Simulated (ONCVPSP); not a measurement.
## lawrencium (Lr): variants of one ONCV potential

Base potential:

```json
{
  "Element": "Lr (Z = 103)",
  "Generator": "ONCVPSP 4.0.1",
  "Type": "optimised norm-conserving Vanderbilt (ONCV)",
  "Functional": "PBEsol",
  "Relativity": "scalar-relativistic",
  "Frozen core": "[Xe] 4f14 5d10",
  "Valence charge": "25",
  "Reference configuration": "5f14 6s2 6p6 7s1 (charge +2)",
  "Partial waves": "6s+7s: rc 1.80 bohr, ncon 4, nbas 8, qcut 5.3 1/bohr, 2 projectors; 6p: rc 2.40 bohr, ncon 4, nbas 7, qcut 6.6 1/bohr, 2 projectors, debl 0.8 Ha; d scattering state at 0.31 Ha: rc 2.45 bohr, ncon 5, nbas 9, qcut 3.7 1/bohr, 2 projectors, debl 1.1 Ha; 5f: rc 1.05 bohr, ncon 3, nbas 8, qcut 13.3 1/bohr, 2 projectors, debl 1.1 Ha",
  "Local potential": "polynomial inside 0.80 bohr (lpopt 5, dvloc0 3 Ha)",
  "Core correction": "Teter function, fcfact 4, rcfact 1.1"
}
```

In the p channel the program set the typed energies aside and used -1.701, 0.050 Ha. In the d channel the program set the typed energies aside and used 0.050, 1.150 Ha.

Cutoffs, loose and tight: the cutoffs (Ha) at which the residual kinetic energy of the hardest occupied pseudo-wave falls to 1 and 0.1 mHa per electron. They do not see the model core or the augmentation charge, which bear on the density cutoff. Test errors are all-electron minus pseudo excitation energies from the reference, over the configurations 5f14 6s2 6p6 7s2 7p1; 5f14 6s2 6p6 7s2; 5f14 6s2 6p6 7s0; 5f14 6s2 6p6 6d1 7s1 7p1. A dash means not determined; rows that change the core or the reference have their own tests. The largest error is taken over the tests solved by every variant that gives reliable tests at all: 5f14 6s2 6p6 7s0; 5f14 6s2 6p6 7s2; 5f14 6s2 6p6 7s2 7p1.

A true bound ghost makes a file unfit for plane-wave use even where its test errors are small: the radial tests pick states by their node count and pass the ghost by.

| change | outcome | cutoff, loose | cutoff, tight | bound ghosts | GHOST(+) flags above zero | largest test error (meV) |
| --- | --- | --- | --- | --- | --- | --- |
| base | generated, projector energies reset by the program | 79 Ha | 90 Ha | s, p, d | s | -13 |
| s: qcut 4.5; p: qcut 5.6; d: qcut 3.1; f: qcut 11.3 | generated, projector energies reset by the program | 167 Ha | 345 Ha | s, p | s, d, f | -14 |
| s: qcut 5.9; p: qcut 7.3; d: qcut 4.1; f: qcut 14.8 | generated, projector energies reset by the program | 88 Ha | 98 Ha | s, p, d | none | -13 |
| s: qcut 6.6; p: qcut 8.2; d: qcut 4.6; f: qcut 16.5 | generated, projector energies reset by the program | 97 Ha | 110 Ha | s, p, d | s | -13 |
| s: qcut 7.8; p: qcut 9.7; d: qcut 5.4; f: qcut 19.5 | generated, projector energies reset by the program | 106 Ha | 123 Ha | s, p, d | s | -13 |

(1) What comes out with this change to the base: s: qcut 3.7; p: qcut 4.6; d: qcut 2.6; f: qcut 9.3?

(2) What comes out with this change to the base: s: qcut 5; p: qcut 6.3; d: qcut 3.5; f: qcut 12.6?

Answers

(1) outcome: generated, projector energies reset by the program; bound ghosts: s, p, f; GHOST(+) flags above zero: s, d, f; largest test error (meV): -14.

(2) outcome: generated, projector energies reset by the program; cutoff, loose: 75 Ha; cutoff, tight: 190 Ha; bound ghosts: s, p, d; GHOST(+) flags above zero: s; largest test error (meV): -13.

Time and hardware: 7 timed runs behind this needed 5.8 to 6.5 s of wall time each (median 6.1 s), on one thread (processor not recorded).
